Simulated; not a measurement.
Coupled-cluster diagnostics for Si₄C₆.

Geometry of the singlet (PBE-D4/def2-SVP):

```
atom   x (Å)   y (Å)   z (Å)
 Si1  -2.282   0.717  -1.293
 Si2  -1.751   2.090   0.621
 Si3   0.667  -2.305   1.033
 Si4  -0.625  -0.949  -1.950
  C5  -0.444  -1.224  -0.080
  C6  -0.778   0.136  -0.151
  C7   1.952   0.104   0.578
  C8   1.280   1.229   0.460
  C9  -0.045   1.387   0.335
 C10   2.026  -1.186   0.447
```

Correlated methods freeze 26 core orbitals. Another isomer (singlet) lies 1.46 eV lower at PBE0-D4/def2-TZVP; other spin states weren't run for this one.

(1) Estimate the CCSD(T) correlation energy, the shares of MP2 and (T), T1 and the reference's ⟨S²⟩ for: charge 0, singlet, own geometry in def2-SVP; and the rough time on 4 threads of Arm Neoverse V2 on a shared host.

Answers

(1) 
| state | basis | correlation (eV) | MP2 share (%) | (T) share (%) | T1 | ⟨S²⟩ (pure) | wall time | remarks |
| --- | --- | --- | --- | --- | --- | --- | --- | --- |
| charge 0, singlet, own geometry | def2-SVP | -33.543 | 91.6 | 7.2 | 0.040 | 0.00 (0.00) | 46 s | large T1 (0.040), restricted SCF unstable |
Customary marks for T1 are 0.02 (closed shells), 0.045 (open shells) and about 0.05 (3d metals). T1 exceeds 0.02 in 1 of 1 rows and 0.045 in 0; the higher it lies, the less the single-reference result can be trusted.
